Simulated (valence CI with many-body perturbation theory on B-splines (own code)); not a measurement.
The numbers below are computed, except where a source is named.
**Sensitivity of CI+MBPT for Fr⁶⁵⁺**

Method: configuration interaction combined with many-body perturbation theory (CI+MBPT): four valence electrons over a frozen Dirac-Fock core [Ar], a basis of 6 s, 6 p, 5 d, 5 f, 1 g functions for each j, with the one-electron correlation potential Σ1, the two-electron term Σ2, the three-electron term Σ3, Breit, model QED; selected CI, second order for the rest, scaled by the run's own slope (own B-spline code, finite nucleus).

The last digits are not significant, and no measured levels were compared; by estimate large intervals hold to a few tenths of a per cent, small ones and those within an open d or f shell to about a per cent. The list stops below the first excitations out of the core. Only levels of the ground parity were solved; by the run's estimate the other parity begins above the list, which can be wrong where configurations are misplaced.

The reference run has the lowest level (3d3/2^4) J=0 and an ionisation energy of 7502.97 eV. Its largest variational space holds 7554 state functions.

Levels are named by their leading jj configuration (3d3/2^4 stands for four electrons in 3d with j = 3/2), which in mixed levels can hold well under half, so a name can repeat and another be missing.

Changed runs:
A. Breit term on → off; QED terms on → off; three-electron term on → off
B. size limit of the variational space 10000 → 3000
C. three-electron term on → off
D. cutoff of virtual states (hartree) 15138 → 264.5 (bad on purpose)

Excitation energies of the reference run in cm⁻¹, and shifts in cm⁻¹:

| Level | Reference | A | B | C | D |
| --- | --- | --- | --- | --- | --- |
| (3d3/2^3 3d5/2) J=1 | 1174650 | +22157 | -0.5 | -1294 | -657 |
| (3d3/2^3 3d5/2) J=4 | 1284810 | +47073 | +28 | +97 | -295 |
| (3d3/2^3 3d5/2) J=2 | 1332100 | +32141 | +29 | -1527 | -316 |
| (3d3/2^3 3d5/2) J=3 | 1361840 | +34559 | +28 | -611 | -180 |
| Ionisation energy (eV) | 7502.97 | +8.50 | 0 | -0.20 | -0.80 |

Time and hardware: 5 timed runs behind this needed 8.4 to 13 s of wall time each (median 12 s), on one thread of Intel Xeon 6975P-C (Granite Rapids). The hosts were shared with other jobs, which can slow a run.
